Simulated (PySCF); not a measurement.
This PySCF input asks for the NMR shieldings of `[B-]([N+]#CC)(Br)(Br)Br`, C2H3BBr3N; the geometry comes from GFN2-xTB.

```python
import basis_set_exchange as bse
import numpy as np
from pyscf import gto, dft
from pyscf.prop import nmr

atoms = """
C     2.022524   -0.394633   -0.336153
C     0.639423   -0.141119   -0.232510
N    -0.488613    0.070580   -0.149174
B    -1.945416    0.377860   -0.044412
Br   -2.377233    0.205903    1.897732
Br   -2.124442    2.246317   -0.734174
Br   -2.857584   -0.981259   -1.186579
H     2.507106    0.440247   -0.845560
H     2.184209   -1.310824   -0.906432
H     2.448908   -0.508418    0.661893
"""
names = dict.fromkeys(["C", "N", "B", "Br", "H"], "pcSseg-1")
basis = {el: gto.basis.parse(bse.get_basis(n, elements=[el], fmt="nwchem")) for el, n in names.items()}
mol = gto.M(atom=atoms, basis=basis, charge=0, verbose=0)
mf = dft.RKS(mol, xc="PBE0")
mf.grids.level = 2
mf.grids.alignment = dft.numint.BLKSIZE   # the property module wants whole blocks of grid points
mf.conv_tol = 1e-9
mf.kernel()

calc = nmr.RKS(mf)   # GIAO
C = mf.mo_coeff
Co = C[:, mf.mo_occ > 0]
resp = mf.gen_response(singlet=True, hermi=2)
def vind(x):   # induced exchange potential for any number of trial vectors
    d = np.einsum("pi,xij,qj->xpq", C, 2 * x.reshape(-1, C.shape[1], Co.shape[1]), Co, optimize=True)
    return np.einsum("xpq,pi,qj->xij", resp(d - d.transpose(0, 2, 1)), C, Co, optimize=True).ravel()
mo1, _ = nmr.rhf.solve_mo1(calc, with_cphf=vind)
sigma = calc.kernel(mo1)
for i, s in enumerate(sigma):   # ppm
    print("%2d %-2s %9.2f" % (i, mol.atom_pure_symbol(i), np.trace(s) / 3))
```

Q: Give the expected output.

A: 
```
 0 C     185.96
 1 C      59.60
 2 N      52.69
 3 B     101.22
 4 Br   2256.59
 5 Br   2241.96
 6 Br   2263.56
 7 H      29.01
 8 H      29.03
 9 H      29.02
```

These numbers come from an equivalent density-fitted implementation of the same equations, which agrees with the script to about 0.01 ppm for H and up to a few tenths of a ppm for heavy atoms, so last digits may differ.

Relativistic effects, spin–orbit coupling among them, are left out; they matter for Br and for the light atoms bonded to it.

Size and cost of the density-fitted run: 206 basis functions, 69 s wall time on 1 thread of an Arm Neoverse N1, shared host; peak memory 0.89 GiB.
